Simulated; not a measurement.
One geometry of closo-2,3-C2B3 (C2H5B3), several levels of theory.

```yaml
crystal:
  periodic: [false, false, false]
  atoms:
    - {symbol: C, position_ang: [0.078009, 0.588017, 0.669483]}
    - {symbol: C, position_ang: [0.540821, -0.699572, -0.132531]}
    - {symbol: B, position_ang: [0.757154, 0.713027, -0.707465]}
    - {symbol: B, position_ang: [-0.799399, -0.720855, 0.696329]}
    - {symbol: B, position_ang: [-0.832207, 0.128498, -0.686757]}
    - {symbol: H, position_ang: [0.315766, 1.155186, 1.569323]}
    - {symbol: H, position_ang: [1.272241, -1.506405, -0.088719]}
    - {symbol: H, position_ang: [1.562334, 1.366160, -1.291612]}
    - {symbol: H, position_ang: [-1.290431, -1.416575, 1.529586]}
    - {symbol: H, position_ang: [-1.604288, 0.392509, -1.557628]}
basis:
  gaussian: {orbitals: def2-SVP, initial_orbitals: start.molden}
hamiltonian: {xc: pbe0, dispersion: d4}
scf: {omitted_lower_state_checks: [starts]}
output: {orbitals: {seedname: orbitals}}
```

The file start.molden holds the orbitals of an earlier run on this structure, at another level or in another basis.

```sh
$ dft run in.yaml --threads 4 --pin off --events-out ev --progress --plain --max-ram 3916MiB
```

Output, abridged:

```
Functional definition: PBE0
1068 factors; their error is unknown
mean field evaluation 1: about -4173.4670 eV, gradient 4.5e0 eV
mean field evaluation 2: about -4173.5205 eV, gradient 4.1e-2 eV
mean field evaluation 4: about -4173.5056 eV, gradient 2.0e-4 eV
mean field -4173.50561755 eV, -153.3735025411 hartree, gradient 1.1e-5 eV, S^2 0.000000; 0 other end points of the search recorded, 0 dependent functions left out
reference -4173.50564471 eV, -153.3735035394 hartree; 16, 16 occupied and 79, 79 virtual orbitals, 1068 factors
Total energy: -4173.66679442 eV, -153.3794256819 hartree
Checks for a lower state left out: starts
```

It took 0.35 s on 4 threads of AMD EPYC 9R45 on a shared host.

The first input with `gaussian: {orbitals: 6-31G}`, `hamiltonian: {xc: {name: B3LYP}, dispersion: d4}` (abridged; 0.25 s):

```
Functional definition: B3LYP
mean field -4180.11863156 eV, -153.6165263237 hartree, gradient 4.9e-5 eV, S^2 0.000000
Total energy: -4180.43577437 eV, -153.6281811069 hartree
Checks for a lower state left out: starts
```

The first input with `hamiltonian: {xc: pbe, dispersion: d4}` (abridged; 0.3 s):

```
Functional definition: PBE
mean field -4172.65979356 eV, -153.3424190830 hartree, gradient 2.6e-5 eV, S^2 0.000000
Total energy: -4172.85454559 eV, -153.3495760882 hartree
Checks for a lower state left out: starts
```

The first input with `gaussian: {orbitals: STO-3G}`, `hamiltonian: {xc: hf}` (abridged; 0.1 s):

```
Functional definition: HF
mean field -4100.69274907 eV, -150.6976789791 hartree, gradient 1.6e-5 eV, S^2 0.000000
Total energy: -4100.69274907 eV, -150.6976789791 hartree
Checks for a lower state left out: starts
```

As the first input, with `gaussian: {orbitals: def2-TZVP, initial_orbitals: start.molden}`, `hamiltonian: {xc: r2scan, dispersion: d4}` (abridged; 0.9 s):

```
Functional definition: r2SCAN
mean field -4180.55343868 eV, -153.6325051908 hartree, gradient 1.5e-5 eV, S^2 0.000000
Total energy: -4180.59797263 eV, -153.6341417832 hartree
Checks for a lower state left out: starts
```

As the first input, with `gaussian: {orbitals: def2-TZVP, initial_orbitals: start.molden}`, `correlation: {method: mp2}` and without the key `hamiltonian` (abridged; 0.65 s):

```
Functional definition: HF
mean field -4152.94500559 eV, -152.6179139880 hartree, gradient 1.8e-6 eV, S^2 0.000000
5 core orbitals not correlated: weight in the atoms' cores, before any rotation towards them, 1.000 or more for the frozen orbitals, at most 0.000 for the correlated occupied ones
second order -17.50264693 eV of doubles, -0.00000000 eV of singles
Total energy: -4170.44765252 eV, -153.2611243991 hartree
Checks for a lower state left out: starts
```

The first input with `gaussian: {orbitals: def2-TZVP, initial_orbitals: start.molden}`, `hamiltonian: {xc: pbe}`, `correlation: {method: rpa}` and without the key `output` (abridged; 1.2 s):

```
Functional definition: PBE
mean field -4176.97681838 eV, -153.5010668190 hartree, gradient 2.2e-6 eV, S^2 0.000000
5 core orbitals not correlated: weight in the atoms' cores, before any rotation towards them, 1.000 or more for the frozen orbitals, at most 0.000 for the correlated occupied ones
Total energy: -4180.61897725 eV, -153.6349136885 hartree
Checks for a lower state left out: starts
```

Geometry: PBE0-D4/def2-SVP.

B3LYP takes the VWN-RPA correlation. Correlated methods freeze 5 core orbitals.
